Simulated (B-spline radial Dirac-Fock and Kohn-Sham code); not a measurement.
These are calculated numbers from a radial atomic solver; the model is Dirac-Fock densities.

Question: This computed X-ray form factor belongs to an atom or ion in its tabulated ground configuration. Which?

```csv
sin θ/λ (Å⁻¹),f₀
0.2,35.445
0.6,21.351
0.7,19.340
0.9,16.208
1.2,12.317
2.5,5.249
3,4.471
3.5,3.752
6,1.577
```

Answer: Pd⁶⁺, with 40 electrons in [Kr] 4d4. f₀ tends to the number of electrons as s goes to zero, which the first rows give only roughly, and the rate of fall reflects the nuclear charge, 46.

Question: This computed X-ray form factor belongs to an atom or ion in its tabulated ground configuration. Which?

```tsv
sin θ/λ (Å⁻¹)	f₀
0.1	60.673
0.11	60.605
0.14	60.362
0.23	59.301
0.27	58.678
0.55	52.213
0.93	40.539
1.33	29.429
2.67	14.241
```

Answer: Cm³⁵⁺, with 61 electrons in [Kr] 4d10 4f14 5s1. f₀ tends to the number of electrons as s goes to zero, which the first rows give only roughly, and the rate of fall reflects the nuclear charge, 96.

Question: This computed X-ray form factor belongs to an atom or ion in its tabulated ground configuration. Which?

```
sin θ/λ (Å⁻¹)      f₀
          0.2  32.837
          0.3  31.496
          0.4  29.806
          0.8  22.186
          0.9  20.511
          3.5   4.852
            4   4.298
            5   3.266
            6   2.421
```

Answer: La²³⁺, with 34 electrons in [Ar] 3d10 4s2 4p4. f₀ tends to the number of electrons as s goes to zero, which the first rows give only roughly, and the rate of fall reflects the nuclear charge, 57.
